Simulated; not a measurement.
Reactions of CH$_{6}$O$_{2}$Sn (`C[O][SnH2][OH]`).

Program: an electronic-structure code. Geometries: PBE0-D4/def2-TZVP. ΔE: electronic, gas phase. CCSD(T)/CBS adds triple-zeta CCSD(T) − MP2 to the extrapolated MP2 energy (def2 sets, frozen cores). This one scheme is used for every species, atoms too. Functionals use def2-TZVPP. B3LYP here is the variant with VWN-RPA as its local correlation; programs differ in this. No spin–orbit coupling; open shells (•) take unrestricted orbitals. Spin–orbit coupling would lower the free atoms: a little for F. def2 core potentials past Kr. For Ge, Se, Sn outer-core shells are correlated without core-valence functions, so the limit isn't a true one: a few kJ/mol of doubt a bond, and 10 to 20 or more in all where bonds break to atoms. Scalar relativity is left out up to krypton. One conformer a species, not always the lowest.

```json
{"reaction": "`C[O][SnH2][OH]` + F• → `C[O][SnH][OH]`• + H–F", "B3LYP-D4 (eV)": "-2.89", "HF/CBS(def2) (eV)": "-1.60", "r2SCAN-D4 (eV)": "-2.92", "MP2/CBS(def2) (eV)": "-3.09", "CCSD(T)/CBS(def2) (eV)": "-2.80"}
{"reaction": "`C[O][SnH2][OH]` + H–F → `[OH][SnH2][F]` + CH₃OH", "B3LYP-D4 (eV)": "-0.50", "HF/CBS(def2) (eV)": "-0.61", "r2SCAN-D4 (eV)": "-0.52", "MP2/CBS(def2) (eV)": "-0.37", "CCSD(T)/CBS(def2) (eV)": "-0.41"}
{"reaction": "`C[O][SnH2][OH]` + `C[O][GeH]([OH])[Cl]` → `C[O][GeH]([Cl])[O]C` + `[OH][SnH2][OH]`", "B3LYP-D4 (eV)": "-0.12", "HF/CBS(def2) (eV)": "-0.07", "r2SCAN-D4 (eV)": "-0.11", "MP2/CBS(def2) (eV)": "-0.12", "CCSD(T)/CBS(def2) (eV)": "-0.11"}
{"reaction": "`C[O][SnH2][OH]` + `OB([SiH3])O[SiH3]` → `C[O][SnH]([OH])[OH]` + `[SiH3]BO[SiH3]`", "B3LYP-D4 (eV)": "1.14", "HF/CBS(def2) (eV)": "1.13", "r2SCAN-D4 (eV)": "1.16", "MP2/CBS(def2) (eV)": "1.04", "CCSD(T)/CBS(def2) (eV)": "1.06"}
{"reaction": "`C[O][SnH2][OH]` + `C[Se][SiH2]O` → `CO[SiH2][Se]C` + `[OH][SnH2][OH]`", "B3LYP-D4 (eV)": "-0.17", "HF/CBS(def2) (eV)": "-0.11", "r2SCAN-D4 (eV)": "-0.16", "MP2/CBS(def2) (eV)": "-0.16", "CCSD(T)/CBS(def2) (eV)": "-0.15"}
{"reaction": "`C[O][SnH2][OH]` + `NC=O` → `O=C[NH][SnH2][OH]` + CH₃OH", "B3LYP-D4 (eV)": "-0.08", "HF/CBS(def2) (eV)": "-0.03", "r2SCAN-D4 (eV)": "-0.11", "MP2/CBS(def2) (eV)": "-0.16", "CCSD(T)/CBS(def2) (eV)": "-0.16"}
```

Largest T1 diagnostic: 0.019, for `C[O][SnH][OH]`•.

Wall times of runs on species here (2 to 13 atoms): PBE0-D4/def2-TZVPP single point (15 runs), 0.15 to 6.5 s each on 2 to 4 threads, plus one NVIDIA H100 GPU for 2 of the runs; r2SCAN-D4/def2-TZVPP single point (15 runs), 0.5 to 7.5 s each on 2 to 4 threads, plus one NVIDIA H100 GPU for 2 of the runs; CCSD(T)/def2-TZVPP single point (15 runs), 0.25 s to 9.7 min each on 2 to 4 threads, plus one NVIDIA H100 GPU for 5 of the runs; PBE0-D4/def2-TZVP vibrational analysis (8 runs), 1.2 s to 3.1 min each on 2 to 4 threads. They ran on various AMD EPYC, Arm Neoverse and Intel Xeon processors (where recorded). Some hosts and some GPUs were shared, and the program was a development build.
